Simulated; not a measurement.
Values are calculated unless marked as measured or tabulated.
All-electron atom: Cm XIV in [Hg] 5f1 6p2.

Level of theory: non-relativistic Kohn-Sham, LDA (Slater exchange, Perdew-Wang correlation), spin-unpolarised, spherical densities, point nucleus; relativity is left out, which matters for an element this heavy (a radial shooting solver on a logarithmic mesh with Libxc functionals).

Energy parts (eV):
part                       energy
total                  -771163.76
kinetic                 770972.40
electron-nucleus      -1810213.22
Hartree                 280228.37
exchange-correlation    -12151.30

Orbitals (lengths in bohr, moments of r in powers of bohr; <r^-3> diverges for s and p1/2; r(max) is where P^2 peaks):
orbital  occ.  eigenvalue (eV)   <1/r>   r(max)  <r^-3>
1s          2        -109919.5   95.40  0.01046       -
2s          2        -19428.87   22.66  0.05654       -
2p          6        -18836.63   22.72  0.04372   32120
3s          2        -5142.331   8.958   0.1524       -
3p          6        -4849.155   8.928   0.1426    7341
3d         10        -4299.605   8.885   0.1109    1342
4s          2        -1497.867   4.094   0.3305       -
4p          6        -1360.423   4.022   0.3266    1940
4d         10        -1103.160   3.881   0.3132   328.1
4f         14        -745.2450   3.664   0.2628   86.76
5s          2        -501.4199   1.967   0.6664       -
5p          6        -445.5190   1.887   0.6828   509.4
5d         10        -345.7963   1.717   0.7207   75.82
5f          1        -223.9157   1.411   0.8109   14.68
6s          2        -222.9140   1.008    1.290       -
6p          2        -201.4220  0.9552    1.354   148.3

The highest occupied level is 6p at -201.42 eV. For comparison, the ionisation energy in NIST's Atomic Spectra Database is 235 eV (theoretical). In exact Kohn-Sham theory the highest level is minus the ionisation energy, but local and semilocal functionals leave it too shallow, through self-interaction and a potential that decays too fast; potentials with the right tail come closer. Summed over all electrons, <r^2> = 24.73 bohr^2, which gives a Langevin (diamagnetic) susceptibility term of -19.6 x 10^-6 cm^3/mol. Virial ratio -V/T = 2.00025. The electron density at the nucleus is 6.389e+05 e/bohr^3. The density falls to 0.001 e/bohr^3 at r = 2.57 bohr.

Beside tabulated values, note that spin-unpolarised runs miss the spin-polarisation part of the exchange energy of open shells.

Timing: the calculation behind this took 0.14 s of wall time on one thread (processor not recorded).
